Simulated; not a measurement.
All-electron atom: Ir III in [Kr] 4d10 4f14 5s2 5p5.5 5d7 6p0.5 (fractional occupations, a model configuration).

Calculated with a radial shooting solver on a logarithmic mesh with Libxc functionals: scalar-relativistic Kohn-Sham, LDA (Slater exchange, Perdew-Wang correlation), spin-polarised, spherical densities, point nucleus; open shells are filled with parallel spins first (spin-orbit coupling, left out, can overturn this in heavy ions).

Energy parts (hartree):
total: -17815.4500
kinetic: 19806.7756
electron-nucleus: -44162.7640
Hartree: 6875.9322
exchange-correlation: -335.3938

Orbitals (lengths in bohr, moments of r in powers of bohr; <r^-3> diverges for s and p1/2; r(90%) holds 90 % of the orbital's charge):
orbital,occ.,eigenvalue (hartree),<r^2>,<r>,<r^-3>,r(90%)
1s up,1,-2796.572,0.0004198,0.01744,-,0.0318
1s down,1,-2796.569,0.0004198,0.01744,-,0.0318
2s up,1,-489.9209,0.006422,0.07364,-,0.114
2s down,1,-489.9122,0.006422,0.07364,-,0.114
2p up,3,-425.8546,0.005366,0.06626,23030,0.108
2p down,3,-425.8465,0.005366,0.06626,23030,0.108
3s up,1,-115.1844,0.04154,0.1906,-,0.279
3s down,1,-115.1791,0.04154,0.1906,-,0.279
3p up,3,-96.45585,0.04248,0.1914,5214,0.286
3p down,3,-96.45016,0.04248,0.1914,5214,0.286
3d up,5,-75.81546,0.03518,0.1733,657.2,0.269
3d down,5,-75.80815,0.03518,0.1733,657.2,0.269
4s up,1,-25.17828,0.2025,0.4236,-,0.608
4s down,1,-25.16772,0.2025,0.4235,-,0.608
4p up,3,-19.03421,0.2311,0.4509,1240,0.655
4p down,3,-19.02330,0.2310,0.4508,1240,0.654
4d up,5,-11.49085,0.2652,0.4787,135.4,0.716
4d down,5,-11.47781,0.2648,0.4785,135.5,0.715
5s up,1,-4.42288,1.068,0.9755,-,1.40
5s down,1,-4.35430,1.061,0.9724,-,1.39
4f up,7,-3.10091,0.3513,0.5355,25.00,0.869
4f down,7,-3.08158,0.3479,0.5333,25.12,0.864
5p up,3,-2.82416,1.435,1.127,202.1,1.64
5p down,2.5,-2.74508,1.428,1.124,204.4,1.63
5d up,5,-1.03130,2.895,1.577,12.36,2.41
5d down,2,-0.94873,2.967,1.593,12.24,2.45
6s up,0,-0.87571,6.858,2.475,-,3.56
6s down,0,-0.81803,7.135,2.523,-,3.64
6p up,0.5,-0.57933,10.70,3.089,23.49,4.46
6p down,0,-0.53683,11.41,3.186,21.34,4.62
6d up,0,-0.28169,25.72,4.777,1.373,6.94
6d down,0,-0.26330,28.51,5.031,1.204,7.31
7p up,0,-0.22822,48.97,6.617,6.325,9.37
7p down,0,-0.21902,52.39,6.843,5.846,9.69
5f up,0,-0.17710,35.85,5.568,0.06302,8.50
5f down,0,-0.16372,43.78,6.178,0.03685,9.33

The highest occupied level is 6p up at -15.764 eV. The configuration is held as typed, so some empty levels lie below it. Summed over all electrons, <r^2> = 45.84 bohr^2, which gives a Langevin (diamagnetic) susceptibility term of -36.3 x 10^-6 cm^3/mol. Spin moment in Bohr magnetons: 4.

Timing: the run behind this took 0.46 s of wall time on one thread of Arm Neoverse N1. The host was shared, so the time is rough.
